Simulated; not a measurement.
Q: Coulomb parameter of the 6d shell of neutral seaborgium in the model configuration [Rn] 5f14 6d4.5 7s1.5, as a second difference U = [E(n + 0.5) + E(n - 0.5) - 2 E(n)] / (0.5)^2 with all orbitals relaxed. "Bare": the charge of the atom changes with n. "Screened": the 7s shell takes up the change at fixed total charge, which measures U(6d,6d) + U(7s,7s) - 2 U(6d,7s). Calculated with a radial shooting solver on a logarithmic mesh with Libxc functionals: scalar-relativistic Kohn-Sham, PBEsol, spin-unpolarised, spherical densities, finite nucleus; Fermi nuclear charge, rms radius 5.97 fm (estimated from 0.836 A^(1/3) + 0.57 fm). Estimate both.

A: U(bare) = 7.032 eV, U(screened by 7s) = 0.227 eV, against the Slater integral F0(6d,6d) = 10.393 eV with frozen orbitals. The step up makes a negative ion, whose loosely bound charge lowers the bare value.

Timing: 5 timed runs behind this took 0.2 to 0.34 s of wall time each (median 0.21 s), on one thread (processor not recorded).
